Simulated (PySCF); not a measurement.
Unknown compound

An unknown has the formula C8H11N. Its calculated NMR data are:

¹H NMR (400 MHz, computed): δ 7.11 (m, 1H), 7.09 (d, 1H), 6.72 (m, 1H), 6.54 (d, 1H), 3.06 (br s, 2H), 2.38 (q, 2H), 1.05 (t, 3H).

¹³C{¹H} NMR (computed): δ 154.4 (C), 139.6 (CH), 137.4 (CH), 133.7 (C), 125.6 (CH), 120.6 (CH), 27.7 (CH2), 16.2 (CH3).

No solvent, one computed conformer, one averaged value for each set of equivalent atoms, non-relativistic. Geometry from PBE0-D3(BJ)/def2-SVP; NMR shieldings at CAM-B3LYP/pcSseg-1/GIAO; PySCF 2.14.

Chemical shifts δ = σref − σ; TMS for ¹H (σ = 31.33 ppm) and ¹³C (σ = 182.45 ppm), all at this level.

Problem. Propose a structure and justify it.

Solution. 
- Rings plus π bonds: 4 (1 ring in the answer).
- 8 carbon signals for 8 carbons: no two carbons are equivalent.
- Carbon types of the structure: 2 × C, 4 × CH, 1 × CH2, 1 × CH3, leaving 2 H on heteroatoms.
- δC 154.4: aromatic carbon bearing nitrogen; the electronegative substituent deshields the carbon that carries it.
- δC 139.6, 137.4, 125.6, 120.6: aromatic CH.
- δC 133.7: substituted aromatic carbon.
- δC 27.7: sp3 CH2 on an aromatic ring; saturated and bonded to C and H only.
- δC 16.2: methyl carbon; saturated and bonded to C and H only.
- δH 7.11, 7.09, 6.72, 6.54: hydrogen on an aromatic CH.
- δH 2.38: hydrogen on an sp3 CH2 on an aromatic ring; benzylic-type position, deshielded by the ring.

These data were computed for `C1=CC=C(N)C(CC)=C1`.

This is the structure that produced the data.

OH and NH positions are those of a molecule without intermolecular hydrogen bonds; in solution they move with solvent, concentration and temperature, and exchange usually removes their couplings. Shifts are as computed, not scaled to solution data. Of 1211 compounds with measured shifts, 218 miss one by over three times the rms of a fit or turn the order of signals round; such compounds aren't used in these exercises. No couplings were computed; multiplicities are counted from neighbouring protons, with m where these are inequivalent, close in shift, in a saturated or five-membered ring or joined by F or P, and br s for small geminal =CH2 splittings.

The CAM-B3LYP/pcSseg-1 NMR shielding run behind this (20 atoms in its input) took 70 s (wall time) on one thread (processor not recorded).
